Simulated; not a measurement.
Ionisation ladder of francium, from Fr LXVI to Fr LXXII. Each ion is in the ground configuration listed by NIST, and IE = E(next ion) - E(this ion). All-electron calculation, scalar-relativistic Kohn-Sham, LDA (Slater exchange, Perdew-Wang correlation), spin-polarised, spherical densities, finite nucleus; open shells are filled with parallel spins first (spin-orbit coupling, left out, can overturn this in heavy ions); Fermi nuclear charge, rms radius 5.6951 fm. Program: a radial shooting solver on a logarithmic mesh with Libxc functionals.

species    configuration  E (hartree)  IE, Delta-SCF (eV)  -e(HOMO) (eV)     HOMO  <r> HOMO (bohr)  IE, NIST (eV)    kind  error (eV)
Fr LXVI         [Ar] 3d4  -19803.7050              7431.0         7352.0    3d up            0.138           7500  theory       -69.0
Fr LXVII        [Ar] 3d3  -19530.6204              7597.4         7518.0    3d up            0.137           7670  theory       -72.6
Fr LXVIII       [Ar] 3d2  -19251.4209              7764.6         7684.8    3d up            0.136           7850  theory       -85.4
Fr LXIX         [Ar] 3d1  -18966.0790              7932.2         7852.3    3d up            0.136           8020  theory       -87.8
Fr LXX              [Ar]  -18674.5757              8711.3         8642.8       3p            0.152           8500  theory      +211.3
Fr LXXI     [Ne] 3s2 3p5  -18354.4402              8859.6         8791.4  3p down            0.151           8640  theory      +219.6
Fr LXXII    [Ne] 3s2 3p4  -18028.8559              9005.7         8938.6  3p down            0.150           8800  theory      +205.7

Reference values: NIST Atomic Spectra Database (exp. = measured, semi-emp. = semi-empirical, theory = theoretical value adopted there). The ionisation energy per charge of the ion left behind rises most, in proportion, at Fr LXX ([Ar]), from 114.96 to 124.45 eV. Open shells are spherical and high-spin; term and fine-structure splittings are not resolved. Spin-orbit splitting is averaged out at the scalar-relativistic level.

Run times: 8 timed runs behind this needed 0.16 to 7.4 s of wall time each (median 0.18 s), on one thread (processor not recorded).
